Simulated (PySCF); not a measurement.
PySCF job for CH2Cl, SMILES [CH2]Cl (connectivity only; charge and spin as stated), charge +1, multiplicity 1, PBE0/def2-TZVPD. The structure is a stationary point at B3LYP-D3(BJ)/def2-TZVP. The multiplicity is an assumed one; other spin states were not compared. The isomer is the one that the SMILES or the coordinates give; other isomers of the formula were not compared.

```python
import numpy as np
from pyscf import gto, scf, dft, lo
from pyscf.data import radii
from pyscf.prop.polarizability import rks as pol

mol = gto.M(
    atom='''
    C     0.00000000    0.00000000    1.04113563
    Cl   -0.00000000    0.00000000   -0.55266741
    H    -0.00000000    0.95021798    1.57426607
    H    -0.00000000   -0.95021798    1.57426607
    ''',
    basis='def2-TZVPD',
    charge=1,
    spin=0,
    symmetry=True,
    max_memory=1600,
    verbose=4,
)
mf = dft.RKS(mol, xc='pbe0').density_fit(auxbasis='def2-universal-jkfit')
mf.grids.level = 3
mf.conv_tol = 1e-10
mf.max_cycle = 100
mf.kernel()
mf.analyze()

# [left out here: the lines that compute and print the populations, bond orders and multipoles]
```

Output:

```
PySCF version 2.14.0

[INPUT] verbose = 4
[INPUT] num. atoms = 4
[INPUT] num. electrons = 24
[INPUT] charge = 1
[INPUT] spin (= nelec alpha-beta = 2S) = 0
[INPUT] symmetry True subgroup None
[INPUT] Mole.unit = angstrom
[INPUT] Symbol           X                Y                Z      unit          X                Y                Z       unit  Magmom
[INPUT]  1 C      0.000000000000   0.000000000000   1.041135630000 AA    0.000000000000   0.000000000000   1.967461199227 Bohr   0.0
[INPUT]  2 Cl     0.000000000000   0.000000000000  -0.552667410000 AA    0.000000000000   0.000000000000  -1.044390042873 Bohr   0.0
[INPUT]  3 H      0.000000000000   0.950217980000   1.574266070000 AA    0.000000000000   1.795651740837   2.974931719495 Bohr   0.0
[INPUT]  4 H      0.000000000000  -0.950217980000   1.574266070000 AA    0.000000000000  -1.795651740837   2.974931719495 Bohr   0.0

nuclear repulsion = 47.6962399529673
point group symmetry = C2v
symmetry origin: [ 0.00000000e+00  0.00000000e+00 -3.77945209e-09]
symmetry axis x: [1. 0. 0.]
symmetry axis y: [0. 1. 0.]
symmetry axis z: [0. 0. 1.]
num. orbitals of irrep A1 = 44
num. orbitals of irrep A2 = 10
num. orbitals of irrep B1 = 21
num. orbitals of irrep B2 = 26
number of shells = 39
number of NR pGTOs = 146
number of NR cGTOs = 101
basis = def2-TZVPD
ecp = {}


[settings echo left out]
init E= -499.446608615864
HOMO (B2) = -0.341385404317743  LUMO (B1) = -0.170028059724935  gap/eV = 4.66287
cycle= 1 E= -498.912330655209  delta_E= 0.534  |g|= 0.337  |ddm|= 1.36
HOMO (B2) = -0.638884409424755  LUMO (B1) = -0.486186538918275  gap/eV = 4.15512
cycle= 2 E= -498.867765256615  delta_E= 0.0446  |g|= 0.563  |ddm|= 0.66
HOMO (B2) = -0.640168674212418  LUMO (B1) = -0.430860981243699  gap/eV = 5.69555
cycle= 3 E= -498.946387659705  delta_E= -0.0786  |g|= 0.0968  |ddm|= 0.37
HOMO (B2) = -0.618226398688433  LUMO (B1) = -0.416955141368881  gap/eV = 5.47687
cycle= 4 E= -498.948204401764  delta_E= -0.00182  |g|= 0.0182  |ddm|= 0.0972
HOMO (B2) = -0.618255815141202  LUMO (B1) = -0.413902370425024  gap/eV = 5.56074
cycle= 5 E= -498.948282430584  delta_E= -7.8e-05  |g|= 0.00151  |ddm|= 0.0149
HOMO (B2) = -0.618225221321705  LUMO (B1) = -0.413991481464501  gap/eV = 5.55748
cycle= 6 E= -498.948282912458  delta_E= -4.82e-07  |g|= 0.000516  |ddm|= 0.0016
HOMO (B2) = -0.618261770566999  LUMO (B1) = -0.414011559834826  gap/eV = 5.55793
cycle= 7 E= -498.948282971185  delta_E= -5.87e-08  |g|= 4.15e-05  |ddm|= 0.000359
HOMO (B2) = -0.618264035897104  LUMO (B1) = -0.414008340593909  gap/eV = 5.55808
cycle= 8 E= -498.948282971732  delta_E= -5.47e-10  |g|= 6.46e-06  |ddm|= 6.16e-05
HOMO (B2) = -0.618263146301821  LUMO (B1) = -0.414008049088736  gap/eV = 5.55806
cycle= 9 E= -498.948282971746  delta_E= -1.4e-11  |g|= 1.84e-06  |ddm|= 8.2e-06
HOMO (B2) = -0.618263675737612  LUMO (B1) = -0.414008016685139  gap/eV = 5.55808
Extra cycle  E= -498.948282971745  delta_E= 1.25e-12  |g|= 3.25e-06  |ddm|= 3.95e-06
converged SCF energy = -498.948282971745
**** SCF Summaries ****
Total Energy =                        -498.948282971745130
Nuclear Repulsion Energy =              47.696239952967304
One-electron Energy =                 -774.151510510200524
Two-electron Energy =                  227.506987585488048
Two-electron Coulomb Energy =          261.378066104120251
DFT Exchange-Correlation Energy =      -33.871078518632196
HOMO-LUMO gap [eV] =                     5.558079585246347
Wave-function symmetry = A1
occupancy for each irrep:     A1   A2   B1   B2
                               7    0    2    3
**** MO energy ****
MO #1 (A1 #1), energy= -102.053789160027 occ= 2
MO #2 (A1 #2), energy= -10.6503144630194 occ= 2
MO #3 (A1 #3), energy= -9.87684964895457 occ= 2
MO #4 (A1 #4), energy= -7.60968363482328 occ= 2
MO #5 (B1 #1), energy= -7.60718973818723 occ= 2
MO #6 (B2 #1), energy= -7.59954144512649 occ= 2
MO #7 (A1 #5), energy= -1.24443608824111 occ= 2
MO #8 (A1 #6), energy= -0.972245863927178 occ= 2
MO #9 (B2 #2), energy= -0.798984240321335 occ= 2
MO #10 (A1 #7), energy= -0.778378483909457 occ= 2
MO #11 (B1 #2), energy= -0.695727444802548 occ= 2
MO #12 (B2 #3), energy= -0.618263675737612 occ= 2
MO #13 (B1 #3), energy= -0.414008016685139 occ= 0
MO #14 (A1 #8), energy= -0.211132913305825 occ= 0
MO #15 (A1 #9), energy= -0.162644820124491 occ= 0
MO #16 (B2 #4), energy= -0.132504285978399 occ= 0
MO #17 (A1 #10), energy= -0.114615278411742 occ= 0
MO #18 (B1 #4), energy= -0.104152833772158 occ= 0
MO #19 (A1 #11), energy= -0.0950647381943318 occ= 0
MO #20 (A2 #1), energy= -0.0741470232246725 occ= 0
MO #21 (A1 #12), energy= -0.071520984992014 occ= 0
MO #22 (B2 #5), energy= -0.0649277657007303 occ= 0
MO #23 (B2 #6), energy= -0.0262692398666626 occ= 0
MO #24 (B1 #5), energy= -0.00321609325390959 occ= 0
MO #25 (A1 #13), energy= 0.00291464496679339 occ= 0
MO #26 (B1 #6), energy= 0.023492949364778 occ= 0
MO #27 (A2 #2), energy= 0.0445746948071674 occ= 0
MO #28 (A1 #14), energy= 0.0519192651324275 occ= 0
MO #29 (A1 #15), energy= 0.0700138251939192 occ= 0
MO #30 (B2 #7), energy= 0.0715487389762419 occ= 0
MO #31 (B1 #7), energy= 0.108868415956826 occ= 0
MO #32 (A1 #16), energy= 0.11597926771801 occ= 0
MO #33 (A1 #17), energy= 0.136040666319709 occ= 0
MO #34 (B2 #8), energy= 0.136530524246751 occ= 0
MO #35 (B2 #9), energy= 0.163735513260448 occ= 0
MO #36 (B1 #8), energy= 0.192138206533334 occ= 0
MO #37 (A1 #18), energy= 0.204082675107446 occ= 0
MO #38 (A2 #3), energy= 0.215549248145033 occ= 0
MO #39 (A1 #19), energy= 0.228720117638284 occ= 0
MO #40 (B2 #10), energy= 0.26011758559029 occ= 0
MO #41 (B1 #9), energy= 0.315072425864026 occ= 0
MO #42 (A2 #4), energy= 0.317229085358767 occ= 0
MO #43 (A1 #20), energy= 0.329419230785458 occ= 0
MO #44 (B2 #11), energy= 0.35645993387538 occ= 0
MO #45 (A1 #21), energy= 0.35809586014874 occ= 0
MO #46 (B1 #10), energy= 0.423021359859366 occ= 0
MO #47 (A1 #22), energy= 0.457930039385833 occ= 0
MO #48 (A1 #23), energy= 0.474942528579515 occ= 0
MO #49 (B2 #12), energy= 0.48132626785619 occ= 0
MO #50 (A1 #24), energy= 0.54138198548458 occ= 0
MO #51 (A2 #5), energy= 0.557718888169754 occ= 0
MO #52 (B2 #13), energy= 0.585220035252929 occ= 0
MO #53 (B1 #11), energy= 0.698097234243932 occ= 0
MO #54 (A1 #25), energy= 0.73394608606802 occ= 0
MO #55 (B2 #14), energy= 0.774929669843621 occ= 0
MO #56 (A1 #26), energy= 0.843192938961785 occ= 0
MO #57 (A1 #27), energy= 1.03101326070923 occ= 0
MO #58 (B1 #12), energy= 1.21220169835595 occ= 0
MO #59 (A1 #28), energy= 1.39365922492319 occ= 0
MO #60 (B2 #15), energy= 1.46190456567331 occ= 0
MO #61 (A2 #6), energy= 1.49417540837104 occ= 0
MO #62 (B2 #16), energy= 1.53812758170618 occ= 0
MO #63 (B1 #13), energy= 1.57347589004013 occ= 0
MO #64 (A1 #29), energy= 1.59576982638854 occ= 0
MO #65 (B1 #14), energy= 1.61248839700402 occ= 0
MO #66 (A1 #30), energy= 1.6329528372784 occ= 0
MO #67 (B2 #17), energy= 1.64451509039342 occ= 0
MO #68 (A2 #7), energy= 1.64914356200359 occ= 0
MO #69 (A1 #31), energy= 1.68582828414963 occ= 0
MO #70 (B1 #15), energy= 1.77344398328759 occ= 0
MO #71 (A1 #32), energy= 1.77585738979888 occ= 0
MO #72 (B2 #18), energy= 1.77703820172217 occ= 0
MO #73 (A1 #33), energy= 1.90385665302165 occ= 0
MO #74 (B1 #16), energy= 1.95575801529804 occ= 0
MO #75 (A2 #8), energy= 1.991743304022 occ= 0
MO #76 (B2 #19), energy= 2.06974361704422 occ= 0
MO #77 (B1 #17), energy= 2.15426294718201 occ= 0
MO #78 (A1 #34), energy= 2.15474290664311 occ= 0
MO #79 (B2 #20), energy= 2.21138074511577 occ= 0
MO #80 (A1 #35), energy= 2.30111144140534 occ= 0
MO #81 (B2 #21), energy= 2.33386018730427 occ= 0
MO #82 (A1 #36), energy= 2.44966432841334 occ= 0
MO #83 (A1 #37), energy= 2.5734140328884 occ= 0
MO #84 (B2 #22), energy= 2.67675719290967 occ= 0
MO #85 (A2 #9), energy= 2.74904542423158 occ= 0
MO #86 (B1 #18), energy= 2.81831830960869 occ= 0
MO #87 (B1 #19), energy= 2.84068438355097 occ= 0
MO #88 (A2 #10), energy= 2.9120993160017 occ= 0
MO #89 (B2 #23), energy= 2.994721006211 occ= 0
MO #90 (A1 #38), energy= 3.14253722305075 occ= 0
MO #91 (B1 #20), energy= 3.31427942652459 occ= 0
MO #92 (A1 #39), energy= 3.37115292364221 occ= 0
MO #93 (B2 #24), energy= 3.49625373679979 occ= 0
MO #94 (A1 #40), energy= 3.77688753213764 occ= 0
MO #95 (B2 #25), energy= 3.86602026311609 occ= 0
MO #96 (A1 #41), energy= 4.22697919724912 occ= 0
MO #97 (B1 #21), energy= 10.5881038906817 occ= 0
MO #98 (B2 #26), energy= 10.7193260043283 occ= 0
MO #99 (A1 #42), energy= 11.0347261957862 occ= 0
MO #100 (A1 #43), energy= 21.8040254677895 occ= 0
MO #101 (A1 #44), energy= 26.0189186175973 occ= 0
 ** Mulliken pop on meta-lowdin orthogonal AOs  **
 ** Mulliken pop  **
pop of  0 C 1s            1.99991
pop of  0 C 2s            1.14958
pop of  0 C 3s            0.00639
pop of  0 C 4s            0.00106
pop of  0 C 5s            0.00015
pop of  0 C 6s            0.00040
pop of  0 C 2px           0.48838
pop of  0 C 2py           1.26027
pop of  0 C 2pz           0.98951
pop of  0 C 3px           0.00105
pop of  0 C 3py           0.00577
pop of  0 C 3pz           0.00874
pop of  0 C 4px           0.00104
pop of  0 C 4py           0.00240
pop of  0 C 4pz           0.00039
pop of  0 C 3dxy          0.00000
pop of  0 C 3dyz          0.00225
pop of  0 C 3dz^2         0.00686
pop of  0 C 3dxz          0.00390
pop of  0 C 3dx2-y2       0.00268
pop of  0 C 4dxy          0.00000
pop of  0 C 4dyz          0.00097
pop of  0 C 4dz^2         0.00009
pop of  0 C 4dxz          0.00007
pop of  0 C 4dx2-y2       0.00012
pop of  0 C 5dxy          0.00000
pop of  0 C 5dyz          0.00110
pop of  0 C 5dz^2         0.00012
pop of  0 C 5dxz          0.00190
pop of  0 C 5dx2-y2       0.00038
pop of  0 C 4f-3          0.00060
pop of  0 C 4f-2          0.00000
pop of  0 C 4f-1          0.00062
pop of  0 C 4f+0          0.00225
pop of  0 C 4f+1          0.00070
pop of  0 C 4f+2          0.00087
pop of  0 C 4f+3          0.00004
pop of  1 Cl 1s           1.99999
pop of  1 Cl 2s           1.99974
pop of  1 Cl 3s           1.81508
pop of  1 Cl 4s           0.00395
pop of  1 Cl 5s           0.00081
pop of  1 Cl 6s           0.00055
pop of  1 Cl 2px          1.99993
pop of  1 Cl 2py          1.99995
pop of  1 Cl 2pz          1.99992
pop of  1 Cl 3px          1.48412
pop of  1 Cl 3py          1.95298
pop of  1 Cl 3pz          1.19447
pop of  1 Cl 4px          0.00707
pop of  1 Cl 4py          0.00827
pop of  1 Cl 4pz          0.01277
pop of  1 Cl 5px          0.00020
pop of  1 Cl 5py          0.00017
pop of  1 Cl 5pz          0.00126
pop of  1 Cl 6px          0.00001
pop of  1 Cl 6py          0.00004
pop of  1 Cl 6pz          0.00041
pop of  1 Cl 7px          0.00000
pop of  1 Cl 7py          0.00000
pop of  1 Cl 7pz          0.00025
pop of  1 Cl 3dxy         0.00000
pop of  1 Cl 3dyz         0.00338
pop of  1 Cl 3dz^2        0.01556
pop of  1 Cl 3dxz         0.00994
pop of  1 Cl 3dx2-y2      0.00006
pop of  1 Cl 4dxy         0.00000
pop of  1 Cl 4dyz         0.00162
pop of  1 Cl 4dz^2        0.00007
pop of  1 Cl 4dxz         0.00004
pop of  1 Cl 4dx2-y2      0.00001
pop of  1 Cl 5dxy         0.00000
pop of  1 Cl 5dyz         0.00027
pop of  1 Cl 5dz^2        0.00078
pop of  1 Cl 5dxz         0.00000
pop of  1 Cl 5dx2-y2      0.00001
pop of  1 Cl 4f-3         0.00002
pop of  1 Cl 4f-2         0.00000
pop of  1 Cl 4f-1         0.00027
pop of  1 Cl 4f+0         0.00097
pop of  1 Cl 4f+1         0.00042
pop of  1 Cl 4f+2         0.00002
pop of  1 Cl 4f+3         0.00001
pop of  2 H 1s            0.75126
pop of  2 H 2s            0.00934
pop of  2 H 3s            0.00482
pop of  2 H 2px           0.00011
pop of  2 H 2py           0.00150
pop of  2 H 2pz           0.00183
pop of  2 H 3px           0.00048
pop of  2 H 3py           0.00109
pop of  2 H 3pz           0.00162
pop of  3 H 1s            0.75126
pop of  3 H 2s            0.00934
pop of  3 H 3s            0.00482
pop of  3 H 2px           0.00011
pop of  3 H 2py           0.00150
pop of  3 H 2pz           0.00183
pop of  3 H 3px           0.00048
pop of  3 H 3py           0.00109
pop of  3 H 3pz           0.00162
 [note: PySCF takes these on meta-Lowdin orbitals]
 ** Mulliken atomic charges  **
charge of    0C =      0.05946
charge of    1Cl =      0.48462
charge of    2H =      0.22796
charge of    3H =      0.22796

WARN: System has nonzero charge 1; the dipole moment is origin-dependent.
Location of origin: [0. 0. 0.]

Dipole moment(X, Y, Z, Debye):  0.00000,  0.00000,  2.75954
Mulliken charges [0.1183 0.2471 0.3173 0.3173] spin [0. 0. 0. 0.]
lowdin charges [-0.1966  1.0195  0.0886  0.0886] spin [0. 0. 0. 0.]
meta_lowdin charges [0.0595 0.4846 0.228  0.228 ] spin [0. 0. 0. 0.]
IAO charges [-0.0349  0.4991  0.2679  0.2679] spin [0. 0. 0. 0.]
bond order C1-Cl2: Mayer 1.544, Wiberg (Lowdin) 2.844
bond order C1-H3: Mayer 0.875, Wiberg (Lowdin) 0.936
bond order Cl2-H3: Mayer -0.010, Wiberg (Lowdin) 0.223
bond order C1-H4: Mayer 0.875, Wiberg (Lowdin) 0.936
bond order Cl2-H4: Mayer -0.010, Wiberg (Lowdin) 0.223
bond order H3-H4: Mayer 0.006, Wiberg (Lowdin) 0.111
dipole / D [ 0.     -0.      2.7595] traceless quadrupole (Buckingham) / D A [[-4.3192  0.      0.    ]
 [ 0.     -2.7933 -0.    ]
 [ 0.     -0.      7.1125]]
ESP charges [0.0086 0.463  0.2642 0.2642]
Isotropic polarizability 21.1786438134
Polarizability anisotropy 12.7785673377
```

The run converged.
